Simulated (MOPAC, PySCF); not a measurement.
C₃H₈Si, SMILES `[SiH3]/C=C/C`, neutral singlet in the gas phase. 

Z-matrix (Å, degrees):
```
C
C 1 1.3330
H 2 1.0902 1 118.84
H 1 1.0905 2 117.77 3 -180.00
C 2 1.4892 3 115.52 1 179.99
H 5 1.0911 2 111.61 3 180.00
H 5 1.0947 6 108.54 2 122.34
H 5 1.0947 6 108.53 7 115.33
Si 1 1.8533 4 119.09 2 -179.99
H 9 1.4877 1 109.04 4 180.00
H 9 1.4891 10 109.01 3 -121.67
H 9 1.4891 10 109.01 11 -116.66
```
Charge 0, spin multiplicity 1.

All levels are single points at this geometry (PBE0-D3(BJ)/def2-TZVP); Pople sets use spherical d functions. Orbital energies aren't observables, and empty levels follow the basis.

PBE0-D3(BJ)/def2-TZVP in PySCF gives dipole (D) = 1.40.

Task: Estimate the dipole (D) from each of these levels: PBE-D3(BJ)/def2-TZVP in PySCF; B3LYP/3-21G in PySCF; B3LYP/6-311+G** in PySCF; B3LYP/LANL2DZ in PySCF; SVWN5/6-31G* in PySCF; HF/6-31G* in PySCF; HF/STO-3G in PySCF; PM6 in MOPAC.

Result: 
```
level                          dipole (D)
-----------------------------  ----------
PBE-D3(BJ)/def2-TZVP in PySCF        1.41
B3LYP/3-21G in PySCF                 1.27
B3LYP/6-311+G** in PySCF             1.30
B3LYP/LANL2DZ in PySCF               1.16
SVWN5/6-31G* in PySCF                1.42
HF/6-31G* in PySCF                   1.35
HF/STO-3G in PySCF                   0.27
PM6 in MOPAC                         1.50
```
